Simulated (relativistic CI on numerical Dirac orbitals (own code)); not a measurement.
# Calculated levels, Bk²⁵⁺

These numbers are calculated, not measured: Dirac-Coulomb-Breit CI, orbitals from a KLI potential per configuration, a model potential for QED, unscaled Slater integrals (own radial code, finite nucleus).

CI space (outside the closed core [Kr] 4d10 4f14): 5s2 5p6 5d4, 5s2 5p6 5d3 5f, 5s2 5p5 5d5, 5s2 5p6 5d3 6s, 5s2 5p6 5d3 5g, 5s 5p6 5d5, 5s2 5p5 5d4 5f, 5s2 5p6 5d3 6p, 5s2 5p6 5d2 5f 6s, 5s2 5p5 5d4 5g, 5s 5p6 5d4 5f, 5s2 5p6 5d2 6s 6p, 5s2 5p6 5d3 6d, 5s2 5p5 5d4 6s, 5s2 5p6 5d3 7s, 5s2 5p6 5d3 6f, 5s2 5p6 5d3 7p, 5s2 5p6 5d2 6s2, 5s2 5p6 5d 5f 6s2, 5s2 5p6 5d 5g 6s2, 5s2 5p5 5d2 5f 6s2, 5p6 5d6, 5p5 5d7, 5p5 5d6 5f. Double excitations out of closed p, d and f shells are left out; levels of such configurations are missing from the list, as are those of other unlisted configurations, and high levels can miss mixing partners. These lack a partner that the ground configuration has and come out too high: 5s2 5p5 5d4 5g, 5s2 5p5 5d4 6s.

The lowest level is 5s2 5p6 5d4 3P_0, with 58 % of that term; Hund's rules for 5s2 5p6 5d4 give 5D with J = 0, of which the calculation keeps J, while another term leads.

```tsv
No.	Configuration	Term	J	E (cm⁻¹)	%	Next component (%)	jj configuration (%)
1	5s2 5p6 5d4	3P	0	0	58	28 5D	5d3/2^4 (97)
2	5s2 5p6 5d4	5D	1	100417	60	39 3P	5d3/2^3 5d5/2 (97)
3	5s2 5p6 5d4	3F	4	126959	28	24 3H	5d3/2^3 5d5/2 (97)
4	5s2 5p6 5d4	5D	2	130557	39	17 3D	5d3/2^3 5d5/2 (91)
5	5s2 5p6 5d4	3F	3	137508	29	21 5D	5d3/2^3 5d5/2 (93)
6	5s2 5p6 5d4	5D	0	221778	64	22 1S	5d3/2^2 5d5/2^2 (96)
7	5s2 5p6 5d4	5D	2	223317	48	17 3F	5d3/2^2 5d5/2^2 (92)
8	5s2 5p6 5d4	3H	4	227281	39	36 5D	5d3/2^2 5d5/2^2 (97)
9	5s2 5p6 5d4	5D	3	230029	48	33 3G	5d3/2^2 5d5/2^2 (92)
10	5s2 5p6 5d4	3H	5	239378	67	32 3G	5d3/2^2 5d5/2^2 (99)
11	5s2 5p6 5d4	1I	6	246472	52	47 3H	5d3/2^2 5d5/2^2 (98)
12	5s2 5p6 5d4	3P	1	248928	42	40 3D	5d3/2^2 5d5/2^2 (95)
13	5s2 5p6 5d4	3F	3	256479	44	24 3D	5d3/2^2 5d5/2^2 (96)
14	5s2 5p6 5d4	3G	4	258031	54	38 1G	5d3/2^2 5d5/2^2 (97)
15	5s2 5p6 5d4	3F	2	261274	33	30 3D	5d3/2^2 5d5/2^2 (96)
16	5s2 5p6 5d4	3F	2	290767	48	31 3P	5d3/2^2 5d5/2^2 (96)
17	5s2 5p6 5d4	3F	4	296833	64	25 1G	5d3/2^2 5d5/2^2 (94)
18	5s2 5p6 5d4	1D	2	323399	39	31 3P	5d3/2^2 5d5/2^2 (92)
19	5s2 5p6 5d4	5D	4	350719	35	23 1G	5d3/2 5d5/2^3 (93)
20	5s2 5p6 5d4	3F	3	353050	43	28 5D	5d3/2 5d5/2^3 (96)
21	5s2 5p6 5d4	3P	0	355854	61	38 1S	5d3/2^2 5d5/2^2 (75)
22	5s2 5p6 5d4	3D	1	364578	52	28 3P	5d3/2 5d5/2^3 (96)
23	5s2 5p6 5d4	3G	5	365301	67	32 3H	5d3/2 5d5/2^3 (99)
24	5s2 5p6 5d4	3H	6	367080	52	47 1I	5d3/2 5d5/2^3 (98)
25	5s2 5p6 5d4	3F	2	384247	47	37 3P	5d3/2 5d5/2^3 (94)
26	5s2 5p6 5d4	1F	3	387733	35	34 3D	5d3/2 5d5/2^3 (97)
27	5s2 5p6 5d4	1S	0	405610	77	17 3P	5d3/2 5d5/2^3 (71)
28	5s2 5p6 5d4	3F	3	418484	66	29 1F	5d3/2 5d5/2^3 (99)
29	5s2 5p6 5d4	3P	1	418581	90	7 3D	5d3/2 5d5/2^3 (97)
30	5s2 5p6 5d4	1G	4	422276	67	22 3F	5d3/2 5d5/2^3 (96)
```

Energies count from the lowest computed level. Filled j subshells are mostly left out of the jj labels.

The mean weight of the leading LS term, summed over parents, in these 30 levels is 52 %, and that of the leading jj configuration (from the same eigenvectors) 94 %, so jj coupling describes them better and the LS labels are nominal.

At this charge energies of transitions that change n are usually good to better than 1 %, and those within a shell (Δn = 0) to a few per cent. Terms inside the open d or f shell come out 10 to 20 % too wide with unscaled integrals.

LS names give the leading component of a level, which can be under half, so a name can repeat, a term be missing and a line seem to break the LS rules.

The calculation behind this took 18 s of wall time on one thread of Intel Xeon Platinum 8223CL (Skylake/Cascade Lake). The host was shared with other jobs, which can slow a run.
